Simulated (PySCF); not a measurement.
ClGaH₄S, neutral, multiplicity 1. Atoms are numbered in the order given.

```xyz
7

Ga     0.8769     0.0391    -0.1121
H      1.6012    -1.2736     0.3603
H      1.3924     1.5253    -0.0770
Cl    -0.6890    -0.3220    -1.6502
S     -0.9599     0.1820     1.8078
H     -1.3336     1.4495     1.4738
H     -1.7738    -0.3515     0.8464
```
Charge 0, spin multiplicity 1.

The structure is a stationary point at PBE-D3(BJ)/def2-SVP.

All values below come from PBE0/pcSseg-1 (PySCF).

GIAO shieldings, no solvent; atoms listed in one row are averaged. δ = σ(ref) − σ: ¹H against TMS (σ = 31.56 ppm); ³⁵Cl against HCl (σ = 945.9 ppm); ³³S against H2S (σ = 716.7 ppm), references at their B3LYP-D3(BJ)/def2-TZVP geometries, non-relativistic (without spin–orbit terms, shifts of atoms bonded to Cl or Br come out too high).

| nucleus | atoms | count | δ (ppm) |
|---|---|---|---|
| ¹H | H2, H3 | 2 | 5.56 |
| ¹H | H7 | 1 | 3.78 |
| ¹H | H6 | 1 | 3.25 |
| ³⁵Cl | Cl4 | 1 | 34.3 |
| ³³S | S5 | 1 | 101.3 |
